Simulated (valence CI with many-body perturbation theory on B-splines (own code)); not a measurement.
**Fm⁶¹⁺: fill in the table**

Calculated by relativistic CI+MBPT: three valence electrons over a frozen Dirac-Fock core [Kr], radial functions for each j: 9 s, 9 p, 10 d, 8 f, 5 g, 3 h, 1 i, with the one-electron correlation potential Σ1, the two-electron term Σ2, the three-electron term Σ3, Breit, model QED; selected CI, second order for the rest (own B-spline code, finite nucleus).

No measured spectrum was set against this ion. As an estimate, large intervals hold to a few tenths of a per cent, small ones and those within an open d or f shell to about a per cent. The list stops below the first excitations out of the core. Only levels of the ground parity were solved; by the run's estimate the other parity begins above the list, which can be wrong where configurations are misplaced.

| Level | E (eV) |
| --- | --- |
| (4d3/2^3) J=3/2 | 0.00 |
| (4d3/2^2 4d5/2) J=5/2 [a] | 85.18 |
| (4d3/2^2 4d5/2) J=3/2 | 88.38 |
| (4d3/2^2 4d5/2) J=9/2 | ? |
| (4d3/2^2 4d5/2) J=7/2 | 91.71 |
| (4d3/2^2 4d5/2) J=1/2 | 91.78 |
| (4d3/2^2 4d5/2) J=5/2 [b] | 106.26 |
| (4d3/2 4d5/2^2) J=7/2 [a] | 175.51 |
| (4d3/2 4d5/2^2) J=9/2 | ? |
| (4d3/2 4d5/2^2) J=3/2 [a] | 181.29 |
| (4d3/2 4d5/2^2) J=1/2 | 183.17 |
| (4d3/2 4d5/2^2) J=5/2 [a] | ? |
| (4d3/2 4d5/2^2) J=11/2 | ? |
| (4d3/2 4d5/2^2) J=7/2 [b] | 189.34 |
| (4d3/2 4d5/2^2) J=5/2 [b] | ? |
| (4d3/2 4d5/2^2) J=3/2 [b] | 201.77 |

Levels are named by their leading jj configuration (3d3/2^4 stands for four electrons in 3d with j = 3/2), which in mixed levels can hold well under half, so a name can repeat and another be missing. Letters in brackets count levels of one name in rising energy.

Q: The levels stand in rising order. What does the calculation give for the missing energies?

A: (4d3/2^2 4d5/2) J=9/2 91.37; (4d3/2 4d5/2^2) J=9/2 178.82; (4d3/2 4d5/2^2) J=5/2 [a] 183.23; (4d3/2 4d5/2^2) J=11/2 184.41; (4d3/2 4d5/2^2) J=5/2 [b] 189.64.

Cost: the run behind this took 99 s (wall time) on one thread of Arm Neoverse N1. The host was shared with other jobs.
